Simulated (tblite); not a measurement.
Parent: `[CH3:1]/[C:2]([CH:3]=[O:4])=[N:5]/[SiH2:6][O:7][SiH3:8]` with C1–C2–C3–O4 0°, C2–N5–Si6–O7 1°, C3H9NO2Si2.

Computed geometry: GFN2-xTB, gas phase. One conformer each, not checked by frequencies here.

```csv
coordinate of the parent,value
C1–C2,1.493 Å
C2–C3,1.501 Å
C3=O4,1.202 Å
C2=N5,1.257 Å
N5–Si6,1.711 Å
Si6–O7,1.624 Å
O7–Si8,1.618 Å
C1–C2–C3,115.6°
C1–C2–N5,121.8°
C3–C2–N5,122.6°
C2–C3–O4,124.5°
C2–N5–Si6,140.6°
N5–Si6–O7,118.2°
Si6–O7–Si8,174.3°
```

Question: How does the shared frame change in `[CH3:1]/[C:2]([CH:3]=[O:4])=[N:5]\[SiH2:6][SiH2:7][O:8][SiH3:9]` with C1–C2–C3–O4 1°, C2–N5–Si6–Si7 85°, N5–Si6–Si7–O8 -19°, Si6–Si7–O8–Si9 71°, C3H11NO2Si3? Atoms pair as C1 = C1, C2 = C2, C3 = C3, O4 = O4, N5 = N5, Si6 = Si6 (parent first).

Answer: 
```tsv
parent	relative	value in the relative	change
C1–C2	C1–C2	1.495 Å	+0.002
C2–C3	C2–C3	1.483 Å	-0.018
C3=O4	C3=O4	1.205 Å	+0.003
C2=N5	C2=N5	1.266 Å	+0.009
N5–Si6	N5–Si6	1.702 Å	-0.009
C1–C2–C3	C1–C2–C3	117.1°	+1.5
C1–C2–N5	C1–C2–N5	126.1°	+4.3
C3–C2–N5	C3–C2–N5	116.8°	-5.8
C2–C3–O4	C2–C3–O4	124.9°	+0.4
C2–N5–Si6	C2–N5–Si6	135.7°	-4.9
```

Of the parent's bonds, C2–C3 changes most (-0.018 Å). Bonds of the relative outside the shared frame: Si6–Si7 2.316, Si7–O8 1.621, O8–Si9 1.622 Å.

Question: How does the shared frame change in `[CH3:1]/[C:2]([CH:3]=[O:4])=[N:5]/[CH2:6][O:7][SiH3:8]` with C1–C2–C3–O4 75°, C2–N5–C6–O7 -2°, N5–C6–O7–Si8 178°, C4H9NO2Si? Atoms pair as C1 = C1, C2 = C2, C3 = C3, O4 = O4, N5 = N5 (parent first).

Answer: 
```
  parent  relative  value in the relative  change
   C1–C2     C1–C2                1.493 Å   0.000
   C2–C3     C2–C3                1.503 Å  +0.002
   C3=O4     C3=O4                1.200 Å  -0.002
   C2=N5     C2=N5                1.261 Å  +0.004
C1–C2–C3  C1–C2–C3                 114.5°    -1.1
C1–C2–N5  C1–C2–N5                 120.3°    -1.5
C3–C2–N5  C3–C2–N5                 125.2°    +2.6
C2–C3–O4  C2–C3–O4                 124.9°    +0.4
```

Of the parent's bonds, C2–N5 changes most (+0.004 Å). Bonds of the relative outside the shared frame: N5–C6 1.416, C6–O7 1.396, O7–Si8 1.627 Å.

Question: How does the shared frame change in `[CH3:1]/[C:2]([CH:3]=[O:4])=[N:5]/[Si@H:6]([OH:7])[O:8][SiH3:9]` with C1–C2–C3–O4 -171°, C2–N5–Si6–O7 -74°, N5–Si6–O7–H 74°, N5–Si6–O8–Si9 110°, C3H9NO3Si2? Atoms pair as C1 = C1, C2 = C2, C3 = C3, O4 = O4, N5 = N5, Si6 = Si6, O7 = O8, Si8 = Si9 (parent first).

Answer: 
```tsv
parent	relative	value in the relative	change
C1–C2	C1–C2	1.494 Å	+0.001
C2–C3	C2–C3	1.500 Å	-0.001
C3=O4	C3=O4	1.203 Å	+0.001
C2=N5	C2=N5	1.253 Å	-0.004
N5–Si6	N5–Si6	1.739 Å	+0.028
Si6–O7	Si6–O8	1.612 Å	-0.012
O7–Si8	O8–Si9	1.616 Å	-0.002
C1–C2–C3	C1–C2–C3	116.3°	+0.7
C1–C2–N5	C1–C2–N5	122.4°	+0.6
C3–C2–N5	C3–C2–N5	121.4°	-1.2
C2–C3–O4	C2–C3–O4	122.4°	-2.1
C2–N5–Si6	C2–N5–Si6	129.7°	-10.9
N5–Si6–O7	N5–Si6–O8	102.8°	-15.4
Si6–O7–Si8	Si6–O8–Si9	150.0°	-24.3
```

Of the parent's bonds, N5–Si6 changes most (+0.028 Å). Bonds of the relative outside the shared frame: Si6–O7 1.625 Å.

Cost: 4 timed runs behind this (GFN2-xTB geometry optimisation; inputs of 17 to 20 atoms) needed 1.5 to 4.6 s of wall time each, on one thread of Arm Neoverse N1 or Arm Neoverse V2. The hosts were shared with other jobs, which can slow a run.
